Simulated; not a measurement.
Reactions of FGe$_{2}$H$_{5}$O (`[OH][GeH]([F])[GeH3]`).

Computed with an electronic-structure code on PBE0-D4/def2-TZVP structures; ΔE is electronic, products minus reactants. CCSD(T)/CBS is the MP2 limit (def2-TZVPP, def2-QZVPP) plus CCSD(T) − MP2 in def2-TZVPP, frozen cores. This one scheme is used for every species, atoms too. Double bonds are as drawn, so ΔE can hold a change between cis and trans. DFT in def2-TZVPP. B3LYP here is the variant with VWN-RPA as its local correlation; programs differ in this. Open shells (•) are unrestricted, without spin–orbit coupling. Spin–orbit coupling would lower the free atoms: a little for F, O; clearly for Ge. def2 core potentials past Kr. Bonds to Ge, In, Te are less sure, by a few kJ/mol each and by 10 to 20 or more in all where they break to atoms, as the def2 sets lack core-valence functions. Scalar relativity is left out up to krypton. Each species was taken in one conformer, which may not be the lowest.

```
                                                                                     reaction  CCSD/CBS(def2) (kcal/mol)  B3LYP-D4 (kcal/mol)  PBE0-D4 (kcal/mol)  MP2/CBS(def2) (kcal/mol)  CCSD(T)/CBS(def2) (kcal/mol)
                   `[OH][GeH]([F])[GeH3]` + `N=C=C(O)F` → `[F][GeH]([F])[GeH3]` + `N=C=C(O)O`                       -9.3                 -9.3                -9.4                      -9.8                          -9.3
`[OH][GeH]([F])[GeH3]` + `[OH][In]([Cl])[Cl]` → `[F][GeH]([Cl])[GeH3]` + `[OH][In]([OH])[Cl]`                       11.3                 10.8                11.0                      10.4                          10.7
                `[OH][GeH]([F])[GeH3]` + `CO[SiH2]Cl` → `[OH][GeH2][F]` + `CO[SiH](Cl)[GeH3]`                        6.3                  6.6                 5.5                       6.3                           6.1
      `[OH][GeH]([F])[GeH3]` + `[SiH3]/N=C\S` → `[SiH3]/N=[CH]\[GeH3]` + `[OH][GeH]([F])[SH]`                       -4.0                 -1.0                -0.8                      -3.2                          -3.6
                         `[OH][GeH]([F])[GeH3]` + `OBF` → `[OH][GeH]([F])[F]` + `O[BH][GeH3]`                       27.8                 29.5                28.9                      27.9                          27.6
                              `[OH][GeH]([F])[GeH3]` + H₂Te → `[GeH3][TeH]` + `[OH][GeH2][F]`                       -8.9                 -7.7                -8.2                     -10.8                          -8.8
               `[OH][GeH]([F])[GeH3]` + `F[SiH]1CN1` → `F[SiH]1C[N]1[GeH3]` + `[OH][GeH2][F]`                        0.7                  1.9                 3.0                      -0.5                           0.8
                      `[OH][GeH]([F])[GeH3]` + `CSCN` → `N[CH2][GeH]([OH])[F]` + `C[S][GeH3]`                       -8.3                 -5.9                -6.0                      -8.7                          -7.9
                                              `[OH][GeH]([F])[GeH3]` → F• + 2 Ge• + 5 H• + O•                      648.9                646.1               640.9                     665.0                         658.6
        `[OH][GeH]([F])[GeH3]` + `C=C[SiH](F)OC` → `C=C[SiH](F)[GeH3]` + `C[O][GeH]([OH])[F]`                       20.1                 20.8                19.2                      20.0                          19.7
```

Largest T1 diagnostic: 0.016, for `[OH][In]([OH])[Cl]`.

Wall-clock times of runs on species here (3 to 13 atoms): PBE0-D4/def2-TZVPP single point (26 runs), 0.25 to 13 s each on 2 to 4 threads, plus one NVIDIA H100 GPU for 2 of the runs; B3LYP-D4/def2-TZVPP single point (26 runs), 0.35 to 20 s each on 2 to 4 threads, plus one NVIDIA H100 GPU for 2 of the runs; MP2/def2-QZVPP single point (21 runs), 4.4 to 34 s each on 2 to 4 threads, plus one NVIDIA H100 GPU for 4 of the runs; PBE0-D4/def2-TZVP relaxation (26 runs), 1.4 to 75 s each on 2 to 4 threads, plus one NVIDIA H100 GPU for 5 of the runs; CCSD(T)/def2-TZVPP single point (26 runs), 0.75 s to 7.8 min each on 2 to 4 threads, plus one NVIDIA H100 GPU for 8 of the runs; PBE0-D4/def2-TZVP vibrational analysis (20 runs), 1.5 s to 3.2 min each on 2 to 4 threads, plus one NVIDIA H100 GPU for 2 of the runs. They ran on various AMD EPYC, Arm Neoverse and Intel Xeon processors (where recorded). Some hosts and some GPUs were shared, and the program was a development build.
